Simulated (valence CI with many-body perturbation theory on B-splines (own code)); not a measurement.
E1 transitions of Bh XLIII

Computed by relativistic CI+MBPT: five valence electrons over a frozen Dirac-Fock core [Kr] 4d10 4f14, radial functions for each j: 11 s, 11 p, 10 d, 8 f, 5 g, 2 h, with the one-electron correlation potential Σ1, the two-electron term Σ2, the three-electron term Σ3, Breit, model QED; selected CI, second order for the rest, scaled by the run's own slope (own B-spline code, finite nucleus).

The last digits are not significant, and no measured levels were compared; by estimate large intervals hold to a few tenths of a per cent, small ones and those within an open d or f shell to about a per cent. The list stops below the first excitations out of the core. The start configuration was taken from a lighter ion of the sequence.

Lines 1 to 17 of 17 in falling wavelength, among levels below 2612700 cm⁻¹, chosen from the strongest by gf and those to the six lowest levels. Wavelengths and rates use the calculated energies. Electric multipoles are in the length gauge, E1 and E2 with the static RPA response of the core. Weak lines are less certain than strong ones. Lines between different terms over intervals too small for the method are left out, as are lines whose strength nearly cancels. The highest levels of a list are the least certain.

Levels are named by their leading jj configuration (3d3/2^4 stands for four electrons in 3d with j = 3/2), which in mixed levels can hold well under half, so a name can repeat and another be missing.

```
λ vac (Å)                       Upper                       Lower   A (s⁻¹)  S (a.u.) with core polarisation  S without
     6185  (5s^2 5p1/2^2 5d5/2) J=5/2  (5s^2 5p1/2 5p3/2^2) J=3/2  9.63e+01                         6.74e-05   8.14e-05
     5810  (5s^2 5p1/2 5p3/2^2) J=5/2  (5s^2 5p1/2^2 5d5/2) J=5/2  3.35e+02                         1.95e-04   2.31e-04
    331.6  (5s^2 5p1/2 5p3/2^2) J=3/2  (5s^2 5p1/2^2 5d3/2) J=3/2  1.80e+04                         1.30e-06   1.79e-06
    298.6  (5s^2 5p1/2 5p3/2^2) J=5/2  (5s^2 5p1/2^2 5d3/2) J=3/2  1.98e+06                         1.56e-04   1.87e-04
    262.8  (5s^2 5p1/2 5p3/2^2) J=1/2  (5s^2 5p1/2^2 5d3/2) J=3/2  8.28e+05                         1.48e-05   1.57e-05
    127.9  (5s 5p1/2^2 5p3/2^2) J=5/2  (5s^2 5p1/2 5p3/2^2) J=5/2  1.53e+10                         9.48e-02   1.11e-01
    122.6  (5s 5p1/2^2 5p3/2^2) J=5/2  (5s^2 5p1/2 5p3/2^2) J=3/2  2.07e+10                         1.13e-01   1.32e-01
    119.8  (5s 5p1/2^2 5p3/2^2) J=1/2  (5s^2 5p1/2 5p3/2^2) J=1/2  4.68e+10                         7.95e-02   9.26e-02
    118.8  (5s 5p1/2^2 5p3/2^2) J=3/2  (5s^2 5p1/2 5p3/2^2) J=1/2  4.48e+07                         1.48e-04   1.63e-04
    112.7  (5s 5p1/2^2 5p3/2^2) J=3/2  (5s^2 5p1/2 5p3/2^2) J=5/2  5.52e+10                         1.56e-01   1.81e-01
    109.5  (5s 5p1/2^2 5p3/2^2) J=1/2  (5s^2 5p1/2 5p3/2^2) J=3/2  2.27e+08                         2.93e-04   3.25e-04
    108.6  (5s 5p1/2^2 5p3/2^2) J=3/2  (5s^2 5p1/2 5p3/2^2) J=3/2  1.67e+10                         4.23e-02   4.90e-02
    81.03  (5s^2 5p1/2^2 5d3/2) J=3/2  (5s^2 5p1/2^2 5p3/2) J=3/2  4.70e+10                         4.93e-02   5.54e-02
    64.44  (5s^2 5p1/2^2 5d5/2) J=5/2  (5s^2 5p1/2^2 5p3/2) J=3/2  6.14e+11                         4.86e-01   5.45e-01
    42.53  (5s 5p1/2^2 5p3/2^2) J=5/2  (5s^2 5p1/2^2 5p3/2) J=3/2  4.87e+11                         1.11e-01   1.27e-01
    40.83  (5s 5p1/2^2 5p3/2^2) J=1/2  (5s^2 5p1/2^2 5p3/2) J=3/2  1.16e+12                         7.79e-02   8.92e-02
    40.71  (5s 5p1/2^2 5p3/2^2) J=3/2  (5s^2 5p1/2^2 5p3/2) J=3/2  2.38e+12                         3.17e-01   3.63e-01
```

The run behind this needed 2 min of wall time on one thread of Arm Neoverse V2. The host was shared with other jobs.
